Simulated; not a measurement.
The numbers below are computed, except where a source is named.
A nucleus of charge 91.1 with 90 electrons, 90 electrons, occupied as [Rn] 5f2 7s2. Level of theory: Dirac Kohn-Sham, PBE, spin-unpolarised, spherical densities, finite nucleus; open shells fill j = l - 1/2 first; Fermi nuclear charge, rms radius 5.6995 fm (a radial shooting solver on a logarithmic mesh with Libxc functionals).

Normalised radial functions P(r) = r R(r) (large component), r in bohr:

```
   r/bohr * 7s1/2 (the largest magnitude, 0.579, reaches the edge; | marks zero)
 0.002694                             | *
  0.00368                             | *
 0.005068                             | *
 0.006923                             | *
 0.009534                             | *
  0.01302                             |*
  0.01794                            *|
   0.0245                           * |
  0.03375                          *  |
   0.0461                          *  |
  0.06349                             *
  0.08674                             |  *
   0.1194                             |    *
   0.1632                             *
   0.2247                       *     |
    0.307                        *    |
   0.4228                             |    *
   0.5822                             |        *
   0.7954                            *|
    1.095               *             |
    1.496                   *         |
    2.061                             |         *
    2.815                             |                         *
    3.877                             |                          *
    5.297                             |               *
    7.294                             |    *
    9.965                             |*
```

7s1/2: eigenvalue -10.401 eV, 6 radial nodes at r = 0.0157, 0.0643, 0.165, 0.363, 0.774, 1.78 bohr, <r> = 3.72 bohr, 90 % of the charge inside 5.31 bohr.

The calculation behind this took 0.26 s of wall time on one thread (processor not recorded).
